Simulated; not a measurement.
`CN[Si](N)(F)F` + CH₃OH → `CN[Si](F)(F)OC` + NH₃  (ligand exchange at the Si–N bond)

Gas-phase electronic energies from the program, PBE0-D4/def2-TZVP geometries. CCSD(T)/CBS is the MP2 limit (def2-TZVPP, def2-QZVPP) plus CCSD(T) − MP2 in def2-TZVPP, frozen cores. This one scheme is used for every species. Functionals use def2-TZVPP. B3LYP here is the variant with VWN-RPA as its local correlation; programs differ in this. Each species was taken in one conformer, which may not be the lowest.

`CN[Si](N)(F)F`:

Cartesian coordinates in Å:
```
C -0.673 0.819 -1.624
N 0.060 0.658 -0.384
Si -0.129 -0.575 0.745
N 1.273 -0.738 1.664
F -0.588 -1.853 -0.087
F -1.298 -0.391 1.812
H -0.008 1.130 -2.435
H -1.482 1.553 -1.544
H -1.115 -0.135 -1.911
H 0.548 1.486 -0.081
H 1.238 -1.081 2.609
H 2.173 -0.874 1.237
```

CH₃OH:

```xyz
6

C     0.111    0.331   -0.071
O    -0.301   -0.987   -0.350
H     0.320    0.810   -1.028
H     1.026    0.364    0.533
H    -0.667    0.913    0.438
H    -0.489   -1.430    0.479
```

`CN[Si](F)(F)OC`:

```xyz
14

C     2.510   -0.419   -0.617
N     1.065   -0.443   -0.719
Si   -0.021    0.135    0.416
F    -0.257   -0.805    1.680
F     0.567    1.459    1.064
O    -1.441    0.357   -0.312
C    -2.703    0.453    0.317
H     2.811    0.269    0.174
H     2.964   -0.062   -1.546
H     2.931   -1.402   -0.382
H     0.703   -0.979   -1.490
H    -3.470    0.249   -0.431
H    -2.801   -0.270    1.132
H    -2.858    1.460    0.714
```

NH₃:

```xyz
4

N    -0.043   -0.068   -0.270
H    -0.013   -0.888    0.323
H     0.832    0.425   -0.141
H    -0.776    0.531    0.088
```

Is it downhill or uphill in electronic energy at CCSD(T)/CBS, and by how much? (Best estimate.)

The calculation gave: Downhill: ΔE = -0.43 eV.

What do these levels give: B3LYP-D4, ωB97X-V, ωB97M-V, B2PLYP, r2SCAN, MP2/def2-TZVPP, SCS-MP2/def2-TZVPP, CCSD(T)/def2-TZVPP, HF/def2-QZVPP, MP2/def2-QZVPP, HF/CBS(def2), CCSD/CBS(def2)? (Best estimate.)

Computed: B3LYP-D4 -0.44, ωB97X-V -0.42, ωB97M-V -0.42, B2PLYP -0.43, r2SCAN -0.42, MP2/def2-TZVPP -0.43, SCS-MP2/def2-TZVPP -0.44, CCSD(T)/def2-TZVPP -0.44, HF/def2-QZVPP -0.48, MP2/def2-QZVPP -0.43, HF/CBS(def2) -0.48, CCSD/CBS(def2) -0.43 eV.

Largest T1 diagnostic among the species: 0.011.

In def2-TZVPP, CCSD(T) changes the Hartree–Fock value by +0.03 eV (the triples alone add +0.00 eV) and MP2 changes it by +0.04 eV.

Wall-clock times of runs on species here (4 to 14 atoms): PBE0-D4/def2-TZVPP single point (4 runs), 0.46 to 6 s each on 2 to 4 threads, plus one NVIDIA H100 GPU for one of the runs; wB97X-V/def2-TZVPP single point (4 runs), 1.9 to 11 s each on 2 to 4 threads, plus one NVIDIA H100 GPU for one of the runs; PBE0-D4/def2-TZVP vibrational analysis (2 runs), 7.5 to 29 s each on 2 threads; CCSD(T)/def2-QZVPP single point (2 runs), 10 to 87 s each on 2 threads. They ran on AMD EPYC 7R13 or Arm Neoverse V1 (where recorded). Some hosts and some GPUs were shared, so the times are rough. The program was a development build.
